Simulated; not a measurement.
Nudged elastic band run: Cl₄H₃PZr

input.yaml

```yaml
crystal:
  periodic: [false, false, false]
  atoms:
    - { symbol: Zr, position_ang: [0.441895, -0.077113, -0.067593] }
    - { symbol: Cl, position_ang: [0.749159, -0.028516, 2.24891] }
    - { symbol: Cl, position_ang: [2.521793, 0.086371, -1.112046] }
    - { symbol: Cl, position_ang: [-0.873663, 1.730104, -0.748672] }
    - { symbol: Cl, position_ang: [-0.556076, -2.091237, -0.707773] }
    - { symbol: P, position_ang: [-3.602929, 0.19639, 1.482709] }
    - { symbol: H, position_ang: [-3.06972, -0.595642, 0.418998] }
    - { symbol: H, position_ang: [-3.869456, -0.947705, 2.299239] }
    - { symbol: H, position_ang: [-2.321305, 0.415248, 2.07713] }
basis:
  gaussian: { orbitals: def2-SVP }
hamiltonian:
  xc: b3lyp
  dispersion: d4
neb:
  order_check: false
  images: 7
  f_tol: 0.05
  max_iterations: 60
  final_atoms:
    - { symbol: Zr, position_ang: [-0.53865659, -0.16938088, -0.22063802] }
    - { symbol: Cl, position_ang: [-0.09199356, 1.29192468, 2.47538575] }
    - { symbol: Cl, position_ang: [1.40780759, -1.22425727, 0.57577612] }
    - { symbol: Cl, position_ang: [-0.43580938, 2.02804552, -1.04387632] }
    - { symbol: Cl, position_ang: [-1.15643217, -1.43872138, -2.07884763] }
    - { symbol: P, position_ang: [-2.69469475, -0.43165386, 1.26168437] }
    - { symbol: H, position_ang: [-3.51029604, -1.15138788, 0.34096733] }
    - { symbol: H, position_ang: [-2.17994728, -1.58775428, 1.93045307] }
    - { symbol: H, position_ang: [-1.38027981, 1.37108535, 2.64999733] }
  initial_path:
    images:
      - { positions_ang: [[0.441895, -0.077113, -0.067593], [0.749159, -0.028516, 2.24891], [2.521793, 0.086371, -1.112046], [-0.873663, 1.730104, -0.748672], [-0.556076, -2.091237, -0.707773], [-3.602929, 0.19639, 1.482709], [-3.06972, -0.595642, 0.418998], [-3.869456, -0.947705, 2.299239], [-2.321305, 0.415248, 2.07713]] }
      - { positions_ang: [[0.33190104, -0.05716253, -0.04967789], [0.55718975, -0.0007513, 2.40490302], [2.48732521, 0.07021579, -1.03875317], [-0.95900493, 1.80091132, -0.78655405], [-0.70266471, -2.09268256, -0.72714616], [-3.38412013, 0.14210801, 1.33464616], [-3.17042745, -0.68212716, 0.34102334], [-3.5970125, -0.81341299, 2.28815249], [-2.14348828, 0.32080141, 2.12430826]] }
      - { positions_ang: [[0.22190709, -0.03721206, -0.03176279], [0.3652205, 0.0270134, 2.56089603], [2.45285741, 0.05406059, -0.96546033], [-1.04434686, 1.87171865, -0.82443611], [-0.84925342, -2.09412813, -0.74651932], [-3.16531126, 0.08782601, 1.18658332], [-3.2711349, -0.76861232, 0.26304868], [-3.324569, -0.67912098, 2.27706599], [-1.96567155, 0.22635483, 2.17148652]] }
      - { positions_ang: [[0.11191313, -0.01726158, -0.01384768], [0.17325125, 0.05477811, 2.71688905], [2.41838962, 0.03790538, -0.8921675], [-1.12968879, 1.94252597, -0.86231816], [-0.99584213, -2.09557369, -0.76589247], [-2.9465024, 0.03354402, 1.03852048], [-3.37184235, -0.85509748, 0.18507403], [-3.0521255, -0.54482896, 2.26597948], [-1.78785483, 0.13190824, 2.21866478]] }
      - { positions_ang: [[0.00191918, 0.00268889, 0.00406742], [-0.018718, 0.08254281, 2.87288207], [2.38392182, 0.02175017, -0.81887466], [-1.21503072, 2.01333329, -0.90020022], [-1.14243085, -2.09701926, -0.78526563], [-2.72769353, -0.02073797, 0.89045764], [-3.4725498, -0.94158264, 0.10709937], [-2.779682, -0.41053695, 2.25489298], [-1.61003811, 0.03746166, 2.26584304]] }
      - { positions_ang: [[-0.13322476, -0.04032855, -0.05210894], [-0.03703689, 0.38488828, 2.77350799], [2.13989326, -0.28975169, -0.47021197], [-1.02022539, 2.01701135, -0.93611924], [-1.14593118, -1.93244479, -1.10866113], [-2.71944384, -0.12346694, 0.98326432], [-3.48198636, -0.99403395, 0.16556636], [-2.62974832, -0.70484128, 2.173783], [-1.55259853, 0.37086758, 2.36188161]] }
      - { positions_ang: [[-0.26836871, -0.083346, -0.1082853], [-0.05535578, 0.68723374, 2.67413391], [1.89586471, -0.60125355, -0.12154927], [-0.82542005, 2.0206894, -0.97203827], [-1.14943151, -1.76787032, -1.43205663], [-2.71119414, -0.22619592, 1.076071], [-3.49142292, -1.04648526, 0.22403335], [-2.47981464, -0.99914562, 2.09267303], [-1.49515896, 0.70427351, 2.45792019]] }
      - { positions_ang: [[-0.40351265, -0.12636344, -0.16446166], [-0.07367467, 0.98957921, 2.57475983], [1.65183615, -0.91275541, 0.22711342], [-0.63061472, 2.02436746, -1.00795729], [-1.15293184, -1.60329585, -1.75545213], [-2.70294445, -0.32892489, 1.16887769], [-3.50085948, -1.09893657, 0.28250034], [-2.32988096, -1.29344995, 2.01156305], [-1.43771939, 1.03767943, 2.55395876]] }
      - { positions_ang: [[-0.53865659, -0.16938088, -0.22063802], [-0.09199356, 1.29192468, 2.47538575], [1.40780759, -1.22425727, 0.57577612], [-0.43580938, 2.02804552, -1.04387632], [-1.15643217, -1.43872138, -2.07884763], [-2.69469475, -0.43165386, 1.26168437], [-3.51029604, -1.15138788, 0.34096733], [-2.17994728, -1.58775428, 1.93045307], [-1.38027981, 1.37108535, 2.64999733]] }
```

Run as:

```bash
$ dft run input.yaml --threads 4 --pin off --max-ram 5120MiB --backend cpu --events-out ev --progress --plain --runs-dir out
```

Output, in part (warnings, iteration lines):

```
NEB end point (image 0): max|allowed force component| = 1.913e-2 eV/Å (the criterion of neb.relax_end_points is 1.000e-2)
NEB end point (image 8): max|allowed force component| = 1.712e-2 eV/Å (the criterion of neb.relax_end_points is 1.000e-2)
NEB iter   1: max|band force component| = 5.917e0 eV/Å  barrier→ = 4.8460 eV  barrier← = 3.3449 eV  Δτ_max = 0.2000 Å  (250 SCF iters)
NEB iter   2: max|band force component| = 2.365e0 eV/Å  barrier→ = 3.3052 eV  barrier← = 1.8040 eV  Δτ_max = 0.2000 Å  (228 SCF iters)
NEB iter   3: max|band force component| = 1.184e0 eV/Å  barrier→ = 2.6954 eV  barrier← = 1.1943 eV  Δτ_max = 0.2000 Å  (215 SCF iters)
NEB iter   4: max|band force component| = 7.639e-1 eV/Å  barrier→ = 2.3611 eV  barrier← = 0.8600 eV  Δτ_max = 0.2000 Å  (209 SCF iters)
NEB iter   5: max|band force component| = 6.094e-1 eV/Å  barrier→ = 2.1285 eV  barrier← = 0.6274 eV  Δτ_max = 0.2000 Å  (207 SCF iters)
NEB iter   6: max|band force component| = 4.456e-1 eV/Å  barrier→ = 2.0342 eV  barrier← = 0.5331 eV  CI = image 4  Δτ_max = 0.1606 Å  (205 SCF iters)
NEB iter   7: max|band force component| = 6.309e-1 eV/Å  barrier→ = 2.0513 eV  barrier← = 0.5502 eV  CI = image 4  Δτ_max = 0.0821 Å  (203 SCF iters)
NEB iter   8: max|band force component| = 5.342e-1 eV/Å  barrier→ = 2.0407 eV  barrier← = 0.5396 eV  CI = image 4  Δτ_max = 0.0815 Å  (199 SCF iters)
NEB iter   9: max|band force component| = 5.005e-1 eV/Å  barrier→ = 2.0111 eV  barrier← = 0.5100 eV  CI = image 4  Δτ_max = 0.0823 Å  (201 SCF iters)
NEB iter  10: max|band force component| = 4.893e-1 eV/Å  barrier→ = 1.9907 eV  barrier← = 0.4896 eV  CI = image 4  Δτ_max = 0.0834 Å  (200 SCF iters)
NEB iter  11: max|band force component| = 4.597e-1 eV/Å  barrier→ = 1.9685 eV  barrier← = 0.4674 eV  CI = image 4  Δτ_max = 0.1674 Å  (201 SCF iters)
NEB iter  12: max|band force component| = 4.320e-1 eV/Å  barrier→ = 1.9259 eV  barrier← = 0.4248 eV  CI = image 4  Δτ_max = 0.1644 Å  (205 SCF iters)
NEB iter  13: max|band force component| = 3.680e-1 eV/Å  barrier→ = 1.8919 eV  barrier← = 0.3907 eV  CI = image 4  Δτ_max = 0.1610 Å  (202 SCF iters)
NEB iter  14: max|band force component| = 2.493e-1 eV/Å  barrier→ = 1.8599 eV  barrier← = 0.3588 eV  CI = image 4  Δτ_max = 0.1683 Å  (206 SCF iters)
NEB iter  15: max|band force component| = 1.429e0 eV/Å  barrier→ = 1.8258 eV  barrier← = 0.3247 eV  CI = image 4  Δτ_max = 0.0826 Å  (204 SCF iters)
NEB iter  16: max|band force component| = 2.006e-1 eV/Å  barrier→ = 1.8076 eV  barrier← = 0.3065 eV  CI = image 4  Δτ_max = 0.1690 Å  (199 SCF iters)
NEB iter  17: max|band force component| = 7.669e-1 eV/Å  barrier→ = 1.7749 eV  barrier← = 0.2738 eV  CI = image 4  Δτ_max = 0.0852 Å  (203 SCF iters)
NEB iter  18: max|band force component| = 1.085e0 eV/Å  barrier→ = 1.7663 eV  barrier← = 0.2652 eV  CI = image 4  Δτ_max = 0.0832 Å  (201 SCF iters)
NEB iter  19: max|band force component| = 1.448e0 eV/Å  barrier→ = 1.7609 eV  barrier← = 0.2598 eV  CI = image 4  Δτ_max = 0.1673 Å  (201 SCF iters)
NEB iter  20: max|band force component| = 1.321e0 eV/Å  barrier→ = 1.7484 eV  barrier← = 0.2473 eV  CI = image 4  Δτ_max = 0.2000 Å  (201 SCF iters)
NEB iter  21: max|band force component| = 9.200e-1 eV/Å  barrier→ = 1.7409 eV  barrier← = 0.2398 eV  CI = image 4  Δτ_max = 0.2000 Å  (203 SCF iters)
NEB iter  22: max|band force component| = 1.039e0 eV/Å  barrier→ = 1.7384 eV  barrier← = 0.2373 eV  CI = image 4  Δτ_max = 0.2000 Å  (199 SCF iters)
NEB iter  23: max|band force component| = 4.341e-1 eV/Å  barrier→ = 1.7365 eV  barrier← = 0.2354 eV  CI = image 4  Δτ_max = 0.1992 Å  (201 SCF iters)
NEB iter  24: max|band force component| = 9.124e-1 eV/Å  barrier→ = 1.7336 eV  barrier← = 0.2325 eV  CI = image 4  Δτ_max = 0.0997 Å  (203 SCF iters)
NEB iter  25: max|band force component| = 9.118e-1 eV/Å  barrier→ = 1.7322 eV  barrier← = 0.2311 eV  CI = image 4  Δτ_max = 0.1017 Å  (200 SCF iters)
NEB iter  26: max|band force component| = 8.354e-1 eV/Å  barrier→ = 1.7320 eV  barrier← = 0.2309 eV  CI = image 4  Δτ_max = 0.0996 Å  (200 SCF iters)
NEB iter  27: max|band force component| = 7.742e-1 eV/Å  barrier→ = 1.7314 eV  barrier← = 0.2303 eV  CI = image 4  Δτ_max = 0.1002 Å  (199 SCF iters)
NEB iter  28: max|band force component| = 1.074e0 eV/Å  barrier→ = 1.7303 eV  barrier← = 0.2292 eV  CI = image 4  Δτ_max = 0.1010 Å  (194 SCF iters)
NEB iter  29: max|band force component| = 1.100e0 eV/Å  barrier→ = 1.7287 eV  barrier← = 0.2276 eV  CI = image 4  Δτ_max = 0.2000 Å  (193 SCF iters)
NEB iter  30: max|band force component| = 8.918e-1 eV/Å  barrier→ = 1.7253 eV  barrier← = 0.2242 eV  CI = image 4  Δτ_max = 0.2000 Å  (195 SCF iters)
NEB iter  31: max|band force component| = 6.943e-1 eV/Å  barrier→ = 1.7142 eV  barrier← = 0.2131 eV  CI = image 4  Δτ_max = 0.2000 Å  (195 SCF iters)
NEB iter  32: max|band force component| = 9.835e-1 eV/Å  barrier→ = 1.6897 eV  barrier← = 0.1886 eV  CI = image 4  Δτ_max = 0.2000 Å  (191 SCF iters)
NEB iter  33: max|band force component| = 1.146e0 eV/Å  barrier→ = 1.8592 eV  barrier← = 0.3581 eV  CI = image 4  Δτ_max = 0.1988 Å  (202 SCF iters)
NEB iter  34: max|band force component| = 6.238e-1 eV/Å  barrier→ = 1.6886 eV  barrier← = 0.1875 eV  CI = image 4  Δτ_max = 0.1995 Å  (197 SCF iters)
NEB iter  35: max|band force component| = 4.736e-1 eV/Å  barrier→ = 1.6598 eV  barrier← = 0.1587 eV  CI = image 4  Δτ_max = 0.2000 Å  (198 SCF iters)
NEB iter  36: max|band force component| = 6.141e-1 eV/Å  barrier→ = 1.5615 eV  barrier← = 0.0604 eV  CI = image 4  Δτ_max = 0.1003 Å  (200 SCF iters)
NEB iter  37: max|band force component| = 2.645e-1 eV/Å  barrier→ = 1.5865 eV  barrier← = 0.0854 eV  CI = image 4  Δτ_max = 0.2000 Å  (195 SCF iters)
NEB iter  38: max|band force component| = 4.863e-1 eV/Å  barrier→ = 1.6284 eV  barrier← = 0.1273 eV  CI = image 4  Δτ_max = 0.1011 Å  (200 SCF iters)
NEB iter  39: max|band force component| = 3.762e-1 eV/Å  barrier→ = 1.5934 eV  barrier← = 0.0923 eV  CI = image 4  Δτ_max = 0.0998 Å  (195 SCF iters)
NEB iter  40: max|band force component| = 3.267e-1 eV/Å  barrier→ = 1.5984 eV  barrier← = 0.0973 eV  CI = image 4  Δτ_max = 0.0999 Å  (198 SCF iters)
NEB iter  41: max|band force component| = 7.000e-1 eV/Å  barrier→ = 1.5952 eV  barrier← = 0.0941 eV  CI = image 4  Δτ_max = 0.0999 Å  (197 SCF iters)
NEB iter  42: max|band force component| = 9.656e-1 eV/Å  barrier→ = 1.5999 eV  barrier← = 0.0988 eV  CI = image 4  Δτ_max = 0.0987 Å  (196 SCF iters)
NEB iter  43: max|band force component| = 1.141e0 eV/Å  barrier→ = 1.6004 eV  barrier← = 0.0993 eV  CI = image 4  Δτ_max = 0.1974 Å  (182 SCF iters)
NEB iter  44: max|band force component| = 1.604e0 eV/Å  barrier→ = 1.7974 eV  barrier← = 0.2963 eV  CI = image 4  Δτ_max = 0.1969 Å  (199 SCF iters)
NEB iter  45: max|band force component| = 9.750e-1 eV/Å  barrier→ = 1.5565 eV  barrier← = 0.0554 eV  CI = image 4  Δτ_max = 0.1768 Å  (201 SCF iters)
NEB iter  46: max|band force component| = 1.434e0 eV/Å  barrier→ = 1.5113 eV  barrier← = 0.0102 eV  CI = image 7  Δτ_max = 0.1200 Å  (196 SCF iters)
NEB iter  47: max|band force component| = 1.116e0 eV/Å  barrier→ = 1.5112 eV  barrier← = 0.0101 eV  CI = image 7  Δτ_max = 0.1882 Å  (196 SCF iters)
NEB iter  48: max|band force component| = 1.585e0 eV/Å  barrier→ = 1.5112 eV  barrier← = 0.0101 eV  CI = image 7  Δτ_max = 0.0960 Å  (196 SCF iters)
NEB iter  49: max|band force component| = 9.250e-1 eV/Å  barrier→ = 1.5113 eV  barrier← = 0.0101 eV  CI = image 7  Δτ_max = 0.1907 Å  (189 SCF iters)
NEB iter  50: max|band force component| = 1.157e0 eV/Å  barrier→ = 1.5113 eV  barrier← = 0.0102 eV  CI = image 7  Δτ_max = 0.1929 Å  (192 SCF iters)
NEB iter  51: max|band force component| = 1.099e0 eV/Å  barrier→ = 1.5113 eV  barrier← = 0.0102 eV  CI = image 7  Δτ_max = 0.2000 Å  (190 SCF iters)
NEB iter  52: max|band force component| = 1.252e0 eV/Å  barrier→ = 1.5113 eV  barrier← = 0.0102 eV  CI = image 7  Δτ_max = 0.1986 Å  (194 SCF iters)
NEB iter  53: max|band force component| = 1.347e0 eV/Å  barrier→ = 1.5113 eV  barrier← = 0.0102 eV  CI = image 7  Δτ_max = 0.2000 Å  (194 SCF iters)
NEB iter  54: max|band force component| = 1.122e0 eV/Å  barrier→ = 1.5113 eV  barrier← = 0.0102 eV  CI = image 7  Δτ_max = 0.2000 Å  (189 SCF iters)
NEB iter  55: max|band force component| = 9.079e-1 eV/Å  barrier→ = 1.5113 eV  barrier← = 0.0102 eV  CI = image 7  Δτ_max = 0.2000 Å  (195 SCF iters)
NEB iter  56: max|band force component| = 5.422e-1 eV/Å  barrier→ = 1.5114 eV  barrier← = 0.0102 eV  CI = image 7  Δτ_max = 0.2000 Å  (191 SCF iters)
NEB iter  57: max|band force component| = 2.393e-1 eV/Å  barrier→ = 1.5114 eV  barrier← = 0.0103 eV  CI = image 7  Δτ_max = 0.2000 Å  (189 SCF iters)
NEB iter  58: max|band force component| = 4.134e-1 eV/Å  barrier→ = 1.5114 eV  barrier← = 0.0103 eV  CI = image 7  Δτ_max = 0.1002 Å  (189 SCF iters)
NEB iter  59: max|band force component| = 4.094e-1 eV/Å  barrier→ = 1.5114 eV  barrier← = 0.0103 eV  CI = image 7  Δτ_max = 0.0999 Å  (188 SCF iters)
NEB iter  60: max|band force component| = 3.362e-1 eV/Å  barrier→ = 1.5114 eV  barrier← = 0.0103 eV  CI = image 7  Δτ_max = 0.1013 Å  (187 SCF iters)
Error: NEB band did not converge after 60 iterations: max|band force component| = 3.36e-1 eV/Å (threshold 5.0e-2); raise `neb.max_iterations` in a new run, which can start from the last band evaluated (`neb.initial_path`, with `crystal.atoms` and `neb.final_atoms` set to its first and last images), …
```

The run ended unconverged. The band didn't meet its force threshold, so its energies are provisional: the largest band force was still 0.34 eV/Å, and over the last iterations the top stayed at 1.51 eV. Neighbouring images lie up to 2.1 Å apart, so the band is torn or far too coarse. Inner images lie below an end point, which means an intermediate or an end that isn't the lowest structure nearby. The orbitals stay closed-shell, which can raise the energy where a bond breaks towards radicals; this wasn't checked here.

Final band (atoms are numbered from 1 in the order of the input):

```csv
image,path coordinate (Å),energy (eV),P6–H9 (Å),Zr1–P6 (Å),Cl2–H9 (Å)
0,0.00,0.00,1.43,4.34,3.11
1,2.08,0.02,1.43,4.69,3.09
2,4.16,0.02,1.43,4.77,3.08
3,6.24,0.04,1.43,5.16,3.07
4,8.31,0.03,1.41,4.53,3.20
5,10.39,-0.18,1.43,3.26,3.60
6,12.46,0.00,1.41,2.75,2.88
7,14.52,1.51,2.56,2.63,1.30
8,15.84,1.50,2.63,2.63,1.30
```

Run time: 26 min on 4 threads of Arm Neoverse V1, with other jobs on the host, peak memory 0.45 GiB.
